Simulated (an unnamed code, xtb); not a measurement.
# Two isomers of C5H6N2S

Structure I is `[H]/N=C/c1ccc(N)s1`, a singlet and structure II is `Nc1cncc(S)c1`, a singlet. Both are isolated molecules in the gas phase, relaxed with r2SCAN-D4/def2-SVP; the shapes shown needn't be the lowest conformers.

I (Å):

```xyz
14

C     1.2056   -0.9176    0.0377
C    -0.0947   -0.6054    0.5960
C    -0.9316    0.4604    0.3189
C    -2.1396    0.4471    1.0513
C    -2.2357   -0.6446    1.9072
N     1.7554   -0.1717   -0.8510
N    -3.2386   -0.9327    2.8045
S    -0.8218   -1.6504    1.8045
H     2.6657   -0.5617   -1.1129
H     1.6757   -1.8406    0.4391
H    -0.6472    1.2196   -0.4122
H    -2.9243    1.2025    0.9695
H    -3.3441   -1.9038    3.0762
H    -4.1253   -0.4783    2.6147
```

II (Å):

```yaml
atoms:
  - { symbol: C, position_ang: [-1.9013, -0.5313, -1.0969] }
  - { symbol: C, position_ang: [-0.9794, 0.5205, -1.3076] }
  - { symbol: C, position_ang: [0.1724, 0.0583, 0.6255] }
  - { symbol: C, position_ang: [-0.6831, -1.0160, 0.9365] }
  - { symbol: C, position_ang: [-1.7328, -1.3115, 0.0597] }
  - { symbol: N, position_ang: [-2.9461, -0.7443, -1.9686] }
  - { symbol: N, position_ang: [0.0147, 0.7946, -0.4716] }
  - { symbol: S, position_ang: [-0.4855, -2.0084, 2.3859] }
  - { symbol: H, position_ang: [-3.3843, -1.6572, -1.9538] }
  - { symbol: H, position_ang: [-2.8520, -0.3494, -2.8967] }
  - { symbol: H, position_ang: [-1.0746, 1.1551, -2.2001] }
  - { symbol: H, position_ang: [1.0068, 0.3182, 1.2899] }
  - { symbol: H, position_ang: [0.6026, -1.3580, 2.8526] }
  - { symbol: H, position_ang: [-2.4199, -2.1379, 0.2706] }
```

Runs give these differences E(II) − E(I): GFN2-xTB −24.0 kcal/mol; HF/STO-3G −23.8 kcal/mol (at GFN2-xTB geometries); r2SCAN-D4/def2-SVP//GFN2-xTB −15.9 kcal/mol.

Question: Estimate E(II) − E(I) at the level CCSD(T)/def2-SVP + ΔMP2/def2-TZVPP.

Answer: Calculated at CCSD(T)/def2-SVP + ΔMP2/def2-TZVPP: E(II) − E(I) = −11.7 kcal/mol, so structure II lies lower.

The same difference at several levels:

```
                             level            geometry  E(II) − E(I) (kcal/mol)  departure from the last row (kcal/mol)  job, with rough time for the two
                          GFN2-xTB            GFN2-xTB                     −24.0                                   −12.2                      optimisation
                         HF/STO-3G            GFN2-xTB                     −23.8                                   −12.1              single point, 0.42 s
      r2SCAN-D4/def2-SVP//GFN2-xTB            GFN2-xTB                     −15.9                                    −4.2               single point, 3.8 s
                r2SCAN-D4/def2-SVP  r2SCAN-D4/def2-SVP                     −15.5                                    −3.8                optimisation, 32 s
                       HF/def2-SVP  r2SCAN-D4/def2-SVP                     −19.5                                    −7.8           part of the CCSD(T) run
                      MP2/def2-SVP  r2SCAN-D4/def2-SVP                     −16.1                                    −4.4           part of the CCSD(T) run
                  CCSD(T)/def2-SVP  r2SCAN-D4/def2-SVP                     −15.2                                    −3.5                      single point
CCSD(T)/def2-SVP + ΔMP2/def2-TZVPP  r2SCAN-D4/def2-SVP                     −11.7                                                        single point, 88 s
```

As drawn, II has 1 C∷C, 2 C∷N, 1 C–S, 1 S–H in place of 1 N–H, 1 C=N, 1 C–C, 2 C∷S (∷ is an aromatic bond). Structure I has a 5-membered ring (with an aromatic ring), II a 6-membered ring (with an aromatic ring).

None of the levels shown reverses the order. The largest departure from CCSD(T)/def2-SVP + ΔMP2/def2-TZVPP is that of GFN2-xTB, 12.2 kcal/mol. The last row adds to CCSD(T) the change of the MP2 difference between the two basis sets, here +3.5 kcal/mol, a large step that makes the value less sure.

With thermal terms from frequencies at re-optimised GFN2-xTB minima (ideal gas, soft modes damped towards free rotors, one conformer each, 298.15 K, 1 atm): the zero-point term adds −0.9 kcal/mol; ΔH is −12.8 and ΔG −12.4 kcal/mol.

The correlated steps freeze 12 core orbitals. Run with the unnamed code, xtb 6.7.1; the last row on 4 threads of Arm Neoverse V1 on a shared host.

Wall times with 14 atoms in the input: unnamed code (10 runs), 0.2 to 34 s each. They ran on 4 threads of Arm Neoverse V1. Each time covers all that its run computed. The machines were shared, and the unnamed code was a development build.
